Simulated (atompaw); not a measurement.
Pseudopotential generation for actinium: PAW (atompaw), PBE, scalar-relativistic.

| Item | Value |
| --- | --- |
| Element | Ac |
| Generator | atompaw 4.2.0.5 |
| Type | PAW |
| Functional | PBE |
| Relativity | scalar-relativistic |
| Frozen core | [Xe] 4f14 5d10 6s2 |
| Valence charge | 9 |
| Reference configuration | 6p6 6d1 7s2 7p0 |
| Partial waves | 7s (bound): rc 3.00 bohr; 7s channel at 0.75 Ry: rc 3.00 bohr; 6p (bound): rc 3.00 bohr; 7p (bound, empty): rc 3.00 bohr; 6d (bound): rc 3.00 bohr; 6d channel at 1.7 Ry: rc 3.00 bohr; 5f channel at 0.15 Ry: rc 3.00 bohr; 5f channel at 2.6 Ry: rc 3.00 bohr |
| Local potential | troulliermartins scheme with l = 4 at 1 Ry, radius 2.40 bohr |
| Core correction | smooth core density matched at 2.60 bohr |
| Augmentation charge | sinc compensation charge, radius 2.60 bohr; PAW radius 3.00 bohr; waves and projectors: custom polynom vanderbiltortho |

Results:

- Cutoffs needed: 8 Ry and 15 Ry (the cutoffs (Ry, on a coarse ladder) from which the occupation-weighted sum of valence levels, in a spherical-Bessel basis at the reference potential, stays within 10 and 1 mRy of its value at 400 Ry)
- Ghost test: ghost state, extra bound levels that the all-electron valence spectrum of the same l lacks: s at -43.0 eV; a true bound ghost makes a file unfit for plane-wave use (spherical-Bessel basis up to 400 Ry, 20 bohr box)
- Lowest eigenvalue of the overlap operator: 0.46 (s channel)
- Overlap eigenvalues printed by atompaw (projector basis): 0.129, 0.225, 1.53, 1.87, 78.4, 108, 540, 2.89e+03
- Share of each valence orbital outside the PAW sphere: 7s 84 %, 6p 7 %, 7p 96 %, 6d 58 %

Generation and tests took about 13 s on one core of a shared server CPU.
